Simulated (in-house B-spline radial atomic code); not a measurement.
Settings and results of a run for Hs2+. Level of theory: scalar-relativistic (X2C) PW91, spin-polarised, spherical fractional occupations, Fermi nucleus of rms radius 5.96664 fm; calculated with a B-spline radial code for spherical atoms.

Command:
```bash
python run_scf.py task.json out
```
Settings (nuclear radius in fm, mass in u):
```
Z                108
configuration    [Rn] 5f14 6d5 7s1
hamiltonian      x2c
method           pw91,pw91
spin_polarised   True
nucleus          fermi
rms_radius       5.96664
atomic_mass      269.13365
speed_of_light   137.035999084
```

Output (hartree, bohr):
```
 radial grid: 80 intervals, B-splines of order 8, outer radius 60 bohr

 iter        energy (Eh)    residual
    1      -42611.621256    2.72e+00
    2      -42617.131994    3.42e-01
    3      -42617.833925    1.10e-01
    4      -42617.888561    4.54e-02
    5      -42617.892655    1.11e-02
    6      -42617.893483    3.14e-03
    7      -42617.893594    9.54e-04
    8      -42617.893622    7.67e-05
    9      -42617.893622    4.95e-06
   10      -42617.893622    2.69e-07

 total energy                    -42617.89362
 kinetic                           58579.8286
 electron-nucleus                -115937.6031
 Hartree                           15409.7041
 exchange-correlation               -669.8232

 orbital      occ     eigenvalue          <r>       <r^2>       <1/r>       r_max
 1s up      1.000     -6362.2459   0.00946951 0.000135127     209.736    0.004653
 1s down    1.000     -6362.2449   0.00946951 0.000135127     209.736    0.004653
 2s up      1.000     -1271.5618     0.042856  0.00225738     51.9489     0.03655
 2s down    1.000     -1271.5559    0.0428559  0.00225737     51.9491     0.03655
 2p up      3.000      -994.9186    0.0424213   0.0022341     31.1272     0.03228
 2p down    3.000      -994.9134    0.0424212  0.00223409     31.1273     0.03228
 3s up      1.000      -337.6483     0.113788   0.0150079     17.5739      0.1061
 3s down    1.000      -337.6462     0.113788   0.0150079     17.5738      0.1061
 3p up      3.000      -263.1664     0.121367   0.0172389     12.1842      0.1123
 3p down    3.000      -263.1643     0.121367   0.0172388     12.1842      0.1123
 3d up      5.000      -208.3557     0.113127   0.0149562     10.5885     0.09338
 3d down    5.000      -208.3518     0.113128   0.0149562     10.5885     0.09338
 4s up      1.000       -94.7245     0.244659   0.0678145     7.26759      0.2355
 4s down    1.000       -94.7198     0.244661   0.0678148     7.26744      0.2355
 4p up      3.000       -70.4316     0.269672   0.0827895     5.45464      0.2583
 4p down    3.000       -70.4273      0.26967   0.0827871      5.4546      0.2583
 4d up      5.000       -49.8741     0.280819   0.0907078     4.75205      0.2629
 4d down    5.000       -49.8690     0.280813   0.0907027      4.7521      0.2629
 5s up      1.000       -23.9879     0.488196     0.26682     3.26039      0.4721
 5s down    1.000       -23.9770     0.488221     0.26685     3.26028      0.4721
 5p up      3.000       -15.9429     0.556518    0.347895      2.5397      0.5321
 5p down    3.000       -15.9332     0.556542      0.3479     2.53938      0.5321
 4f up      7.000       -31.1311     0.268256   0.0831142     4.37226      0.2222
 4f down    7.000       -31.1263     0.268245   0.0831057     4.37239      0.2222
 5d up      5.000        -8.6824     0.637913    0.461563     2.11072      0.5916
 5d down    5.000        -8.6724      0.63755    0.460872     2.11135      0.5917
 6s up      1.000        -4.5359      1.03089     1.18544     1.37398      0.9573
 6s down    1.000        -4.4866       1.0235     1.16779     1.38625      0.9543
 6p up      3.000        -2.5069      1.28498     1.85117     1.02365       1.156
 6p down    3.000        -2.4134      1.26909     1.80617     1.03981       1.147
 5f up      7.000        -2.2787     0.805468     0.76376     1.62293      0.6712
 5f down    7.000        -2.2548     0.798553    0.748209     1.63313      0.6706
 6d up      5.000        -0.8943      1.88699     4.07338    0.674062       1.574
 7s up      1.000        -0.9175      2.46916     6.79526    0.522944       2.225

 Slater integrals (Eh)
   F0(6d up,6d up)               0.478663
   F2(6d up,6d up)               0.255982
   F4(6d up,6d up)               0.171283
   F0(6d up,7s up)               0.404179
   G2(6d up,7s up)               0.149375
   F0(7s up,7s up)               0.364592
```

Cost of the run: 0.44 s on 1 thread of Arm Neoverse V2, on a shared host.

One-electron X2C: radii and densities carry no picture-change correction, so inner-shell <1/r> comes out high (for 1s by about 2 % at Z = 33, 5 % at 54, 10 % at 75, 30 % at 118) and <r> low.
